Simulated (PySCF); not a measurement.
These compounds are isomers of formula C₄H₉NO₂Si₂.

A. `N1=C([SiH2]C)C(O[SiH3])=CO1`
B. SMILES C=C[Si@@](O)(C=O)[SiH2]N=C
C. SMILES [SiH3]Cc1nocc1O[SiH3]
D. `O=C(O)C#CCN([SiH3])[SiH3]`
E. `InChI=1S/C4H9NO2Si2/c8-4-3(2-6-9)1-5-7-4/h1H,2H2,8-9H3`

Spectrum 1. ¹H NMR (400 MHz, computed): δ 8.11 (s, 1H), 5.14 (s, 2H), 5.04 (s, 3H), 4.61 (s, 3H). ¹³C{¹H} NMR (computed): δ 171.1 (C), 148.8 (CH), 136.5 (C), 64.3 (CH2).

Spectrum 2. ¹H NMR (400 MHz, computed): δ 6.33 (br s, 1H), 4.77 (s, 6H), 3.92 (s, 2H). ¹³C{¹H} NMR (computed): δ 158.5 (C), 94.4 (C), 82.0 (C), 42.4 (CH2).

Spectrum 3. ¹H NMR (400 MHz, computed): δ 12.52 (s, 1H), 8.60 (m, 1H), 8.59 (m, 1H), 6.48 (m, 1H), 6.12 (m, 1H), 5.93 (m, 1H), 5.35 (d, 1H), 4.96 (d, 1H), 2.24 (br s, 1H). ¹³C{¹H} NMR (computed): δ 254.9 (CH), 173.5 (CH2), 143.0 (CH), 142.2 (CH2).

Spectrum 4. ¹H NMR (400 MHz, computed): δ 8.18 (s, 1H), 5.13 (s, 3H), 4.02 (t, 3H), 2.46 (q, 2H). ¹³C{¹H} NMR (computed): δ 159.1 (C), 147.1 (C), 146.3 (CH), 7.5 (CH2).

Spectrum 5. ¹H NMR (400 MHz, computed): δ 8.33 (s, 1H), 5.12 (s, 3H), 4.84 (q, 2H), 0.59 (t, 3H). ¹³C{¹H} NMR (computed): δ 155.5 (C), 153.9 (C), 145.2 (CH), -9.6 (CH3).

[PySCF 2.14.0 with density-fitted response routines: geometry from GFN2-xTB; PBE0/pcSseg-1 with gauge-including orbitals; in vacuum; one computed conformer; fast rotation and ring inversion assumed for equivalent nuclei; non-relativistic]

Scale: TMS for ¹H (31.72 ppm) and ¹³C (186.93 ppm) (reference shieldings calculated alike). Where no couplings were computed, multiplicities follow the n + 1 count of equivalent neighbours, and m marks all less simple cases (inequivalent or close neighbours, rings, F or P nearby). Acid and N–H amide carbonyl carbons lie up to 10 ppm further downfield in solution (hydrogen bonding). Shifts are as computed. Against solution values, carbons near 30 ppm lie about +3 ppm off and those near 130 ppm about +5 ppm. Of 1309 compounds with measured shifts, 239 miss one by over three times the rms of a fit or turn the order of signals round; such compounds aren't used in these exercises. OH and NH positions are gas-phase values without hydrogen bonding to other molecules.

**Question.** Match each spectrum to its structure.

**Answer.** 1–E, 2–D, 3–B, 4–C, 5–A.

- Spectrum 1 (E): 4 ¹³C signals; δC 148.8 is an aromatic CH next to a ring nitrogen; δC 64.3 is an sp3 CH2 bonded to O, on an aromatic ring.
- Spectrum 2 (D): 4 ¹³C signals; δC 158.5 is a carboxylic acid carbon; δC 94.4 is an alkyne carbon.
- Spectrum 3 (B): 4 ¹³C signals; δC 143.0 is an alkene CH; δC 142.2 is a terminal =CH2 carbon.
- Spectrum 4 (C): 4 ¹³C signals; δC 147.1 is an aromatic carbon bearing oxygen; δC 7.5 is an sp3 CH2 bonded to Si, on an aromatic ring.
- Spectrum 5 (A): 4 ¹³C signals; δC 153.9 is an aromatic carbon bearing oxygen; δC -9.6 is a methyl carbon bonded to Si.

Timing: 5 timed runs behind this (PBE0/pcSseg-1 NMR shielding; inputs of 18 atoms) needed 65 to 79 s of wall time each (median 77 s), on one thread of Arm Neoverse N1 or Arm Neoverse V1. The hosts were shared with other jobs.
